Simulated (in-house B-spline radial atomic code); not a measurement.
Orbital energies and mean radii along the 78-electron series, configuration [Xe] 4f14 5d10. The effective charge is n√(-2ε), a non-relativistic measure. Computed with a radial B-spline atomic code at the basis-set limit: non-relativistic Hartree-Fock, average of the configuration, point nuclei.

For ions that NIST doesn't list, the configuration is carried over from the isoelectronic series.

This level leaves out relativity, spin-orbit splitting included, which matters for heavy ions.

```csv
ion,Z,energy of 5s (Eh),mean radius of 5s (bohr),energy of 4p (Eh),mean radius of 4p (bohr),energy of 4d (Eh),mean radius of 4d (bohr),effective charge of 5s
Mt31+,109,-47.523,0.5486,-98.338,0.28775,-85.925,0.27868,48.746
Ds32+,110,-49.641,0.54029,-101.97,0.28424,-89.363,0.27503,49.82
Rg33+,111,-51.8,0.53223,-105.66,0.28081,-92.866,0.27147,50.892
Cn34+,112,-54,0.52443,-109.41,0.27747,-96.434,0.268,51.962
Fl36+,114,-58.524,0.50951,-117.12,0.27101,-103.76,0.26132,54.094
Mc37+,115,-60.847,0.50237,-121.06,0.26788,-107.52,0.2581,55.158
Lv38+,116,-63.212,0.49545,-125.08,0.26483,-111.34,0.25497,56.219
Ts39+,117,-65.617,0.48871,-129.15,0.26185,-115.23,0.2519,57.279
Og40+,118,-68.063,0.48217,-133.29,0.25893,-119.18,0.24891,58.336
```

Question: How does the screening of 5s change?

Answer: Z less the effective charge goes from 60.25 at Z = 109 to 59.66 at Z = 118.

Timing: 9 timed runs behind this needed 0.06 to 0.11 s of wall time each (median 0.06 s), on one thread (processor not recorded).
